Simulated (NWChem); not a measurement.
AlH₅O₂; SMILES of its parts O.[OH][AlH2]

```xyz
8

Al     0.7420     0.1174     0.0415
H      1.5743    -0.2589    -1.2685
H      1.4637     0.4514     1.4210
O     -0.8495     0.8293    -0.2226
H     -1.1522     1.6847     0.0835
O     -0.3664    -1.5414     0.2601
H     -1.1649    -0.9849     0.0947
H     -0.3033    -2.1818    -0.4605
```
Atoms are numbered in this order, from 1.

Level: PBE0/def2-SVP (NWChem), optimised geometry, unscaled harmonic frequencies. 

Question: List the harmonic frequencies with IR intensities, and the thermochemistry.

Answer: 
| frequency (cm⁻¹) | IR intensity (km/mol) |
|---|---|
| 206 | 105.3 |
| 248 | 40.2 |
| 371 | 101.2 |
| 407 | 19.6 |
| 411 | 16.5 |
| 492 | 67.4 |
| 654 | 193.3 |
| 664 | 297.3 |
| 715 | 76.6 |
| 752 | 73.4 |
| 792 | 350.1 |
| 898 | 299.7 |
| 1580 | 87.8 |
| 1903 | 294.9 |
| 1924 | 175.2 |
| 3514 | 245.0 |
| 3886 | 148.3 |
| 3992 | 84.9 |

```yaml
zero_point_energy: 33.4 kcal/mol
thermal correction to the enthalpy at 298.15 K (with zero-point energy): 37.6 kcal/mol
heat capacity Cv: 19.9 cal/(mol K)
entropy at 298.15 K and 1 atm (symmetry number 1): 71.3 cal/(mol K)
dipole_moment: 2.72 D
```

Rigid rotor and harmonic oscillator.
